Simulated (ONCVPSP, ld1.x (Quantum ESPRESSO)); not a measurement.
## Hardness and transferability of assorted potentials

Generated with ld1.x 7.5 (TM, RRKJ, ultrasoft, PAW), atompaw 4.2 or ONCVPSP 4.0.1. The cutoff is in Ry: for ld1.x and atompaw files where the sum of valence levels is converged to 10 mRy in a Bessel basis, for ONCV files where the hardest occupied wave has 1 mHa per electron of residual kinetic energy. The error is the largest all-electron minus pseudo excitation energy over each file’s own four to seven test configurations (ionisations up to +4, promotions, holes and added fractions of an electron), all of which were solved. The labels leave out finer settings (local radius, basis sizes, second energies), which also bear on the numbers. Spin-polarised tests are not counted. The rows are a selection from randomly drawn settings: files with unsolved tests, undetermined cutoffs or missed reference levels are left out.

A true bound ghost makes a file unfit for plane-wave use even where its test errors are small: the radial tests pick states by their node count and pass the ghost by.

```tsv
element	potential	cutoff (Ry)	largest error (meV)	bound ghosts
O	ONCV, PBE, scalar-relativistic, rc 0.70/2.15/1.95 (spd), local smoothed, core correction yes, reference 2s2 2p4, qcut 8.6/5/4.2, projectors 2/2/2	84	+5306	none
V	ONCV, PBE, scalar-relativistic, rc 1.65/1.55/2.10 (spd), local smoothed, core correction yes, reference 3s2 3p6 3d3 4s2, qcut 7/8.4/6.9, projectors 2/2/1	46	+153	none
Pt	TM semilocal, LDA (PZ), scalar-relativistic, rc 1.85/3.65/2.15 (spd), local p, core correction yes, reference 5d9 6s0.75 6p0.25	40	-555	none
Fr	ONCV, PBE, scalar-relativistic, rc 2.40/2.75/2.70 (spd), local smoothed, core correction yes, reference 6s2 6p6 7s1, qcut 4.3/5.6/3.5, projectors 2/2/2	20	-102	none
Md	ONCV, PBE, scalar-relativistic, rc 2.10/2.70/1.50/1.50 (spdf), local d, core correction yes, reference 5f13 6s2 6p6 7s1 7p1, qcut 10.5/8.7/10.2/15.2, projectors 3/2/0/2	139	-14	none
```

**Question.** Fill in the row for O: ONCV, PBE, scalar-relativistic, rc 0.75/1.20/1.10 (spd), local smoothed, core correction no, reference 2s1.5 2p4.5, qcut 10.5/11.4/10.4, projectors 2/3/1.

**Answer.** cutoff 87 Ry, largest error +96 meV, bound ghosts: none.

**Question.** Fill in the row for Ar: ONCV, PBE, scalar-relativistic, rc 1.25/0.90/1.10 (spd), local smoothed, core correction yes, reference 3s2 3p6, qcut 5/10.4/8.4, projectors 2/3/1.

**Answer.** cutoff 173 Ry, largest error +80 meV, bound ghosts: p.

**Question.** Fill in the row for Ar: RRKJ, revPBE, scalar-relativistic, rc 1.05/1.45/1.45 (spd), local s, core correction no, reference 3s2 3p6.

**Answer.** cutoff 70 Ry, largest error +212 meV, bound ghosts: none.

Run times: 8 timed runs behind this took 2.4 to 7.1 s of wall time each (median 3 s), on one thread (processor not recorded).
